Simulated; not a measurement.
Calculated with an electronic-structure code (gas phase, PBE0-D4/def2-TZVP geometries, no zero-point term in ΔE). CCSD(T)/CBS is the MP2 limit (def2-TZVPP, def2-QZVPP) plus CCSD(T) − MP2 in def2-TZVPP, frozen cores. This one scheme is used for every species. Functionals use def2-TZVPP. HSE06 is defined as in plane-wave codes. For Ga outer-core shells are correlated without core-valence functions, which leaves a few kJ/mol of doubt a bond. Scalar relativity is left out up to krypton. One conformer a species, not always the lowest.

Consider the ligand exchange at a Ga–C bond: `O=[C](O)[GaH2]` + NH₃ → `[NH2][GaH2]` + `O=CO`.

```json
{"level": "r2SCAN0-D4", "ΔE (eV)": "-0.67"}
{"level": "HSE06-D4", "ΔE (eV)": "-0.62"}
{"level": "ωB97X-V", "ΔE (eV)": "-0.65"}
{"level": "ωB97M-V", "ΔE (eV)": "-0.63"}
{"level": "PBE0", "ΔE (eV)": "-0.63"}
{"level": "HSE06", "ΔE (eV)": "-0.63"}
{"level": "CAM-B3LYP", "ΔE (eV)": "-0.69"}
{"level": "LC-ωPBE", "ΔE (eV)": "-0.67"}
```

What does CCSD(T)/CBS give? (Best estimate.)

Computed: -0.66 eV. The listed levels differ from it by -0.01, 0.04, 0.01, 0.03, 0.03, 0.03, -0.03, -0.01 eV.

What do rigid-rotor, harmonic-oscillator terms from PBE0-D4/def2-TZVP frequencies (298.15 K, 1 bar) make of the CCSD(T)/CBS value? (Estimate.)

Computed: ΔZPE = +0.05 eV, ΔH = -0.65 eV, ΔS = -2 J/(mol·K), ΔG = -0.65 eV.

Largest T1 diagnostic among the species: 0.017.

From PBE to PBE0 (25 % exact exchange), in def2-TZVPP and without D4, ΔE moves by −0.04 eV. At CCSD(T), def2-SVP lies −0.12 eV from the extrapolated value and def2-TZVPP −0.00 eV.

CCSD(T)/CBS has its own doubt, a few kJ/mol and more with outer-core shells, so smaller differences from it don't rank the levels.

Wall times of runs on species here (4 to 7 atoms): CCSD(T)/def2-SVP single point (4 runs), 0.5 to 7 s each; B97M-V/def2-TZVPP single point (4 runs), 1 to 9.5 s each; PBE0-D4/def2-TZVP relaxation (4 runs), 2.3 s to 2 min each; CCSD(T)/def2-QZVPP single point (3 runs), 10 s to 8 min each. They ran on 2 to 4 threads of various AMD EPYC and Intel Xeon processors. The hosts were shared, so the times are rough. The program was a development build.
